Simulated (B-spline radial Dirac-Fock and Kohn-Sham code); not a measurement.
**Binding energies of Bh⁶⁸⁺ at several levels of theory**

System: bohrium as Bh⁶⁸⁺, [Kr] 4d3 (predicted ground configuration).

The density-functional columns are spherical, spin-unpolarised Dirac-Kohn-Sham results without Breit or QED terms: −ε is minus the orbital energy of the initial state and ΔSCF the difference of two total energies. The reference in the last column comes from Dirac-Fock (average of configuration) total-energy differences with a finite nucleus, the Breit interaction including its frequency dependence, and self-energy and vacuum-polarisation corrections. All numbers are from an atomic code on a B-spline grid, in eV; a selection of levels is shown. The Kohn-Sham columns are given as differences from the reference. For the 1s level of heavy atoms much of the gap between ΔSCF and the reference is the Breit and QED part, -1277.3 eV here; for other levels the error of the functional can be larger.

```tsv
level	LDA −ε − DF	LDA ΔSCF − DF	Dirac-Fock
K	+242.5	+1301.1	173184.7
L1	-211.2	+32.1	38102.3
L2	-96.8	+218.2	37065.9
L3	-194.3	+32.7	28769.6
M1	-158.4	-61.6	13169.7
M2	-121.4	-17.1	12704.2
M3	-125.7	-38.0	10641.9
M4	-91.9	+10.4	9956.1
M5	-97.4	+0.1	9583.3
N1	-64.3	-14.3	6202.1
N2	-37.4	+14.0	5978.4
N3	-44.5	+0.8	5280.3
N4,5	-39.2	+7.8	4904.2
```

Values without a named source are computed, but for edge energies of neutral atoms, which are taken from tables.
